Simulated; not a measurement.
The gradient vanishes at this geometry of [boroxine]+ (point group C2v).

```xyz
9

B     -0.6414     1.2655     0.2650
O     -1.2140     0.0216     0.2082
B     -0.7365    -1.2411    -0.0287
O      0.6385    -1.1916    -0.2555
B      1.3098    -0.0232    -0.2248
O      0.7279     1.1676     0.0208
H     -1.2184     2.2738     0.4875
H     -1.3888    -2.2277    -0.0396
H      2.5231    -0.0448    -0.4329
```
Charge +1, spin multiplicity 2.

### Question
Minimum or saddle, according to PBE0/def2-TZVP, unrestricted as run?

### Answer
First-order saddle, 295i cm⁻¹. Modes (cm⁻¹): 295i, 198, 248, 293, 504, 579, 781, 836, 836, 847, 889, 909, 955, 999, 1123, 1139, 1161, 1399, 2255, 2685, 2726. The lowest imaginary mode moves mainly B3, B1, H7, H8, O4. Stepping along it and relaxing lowers the energy by 3.53 kJ/mol: the bonds are kept (that point against this one: sorted bond angles differing by up to 11°), and the point group is then C2v (minimum). At the final point <S²> = 0.76.
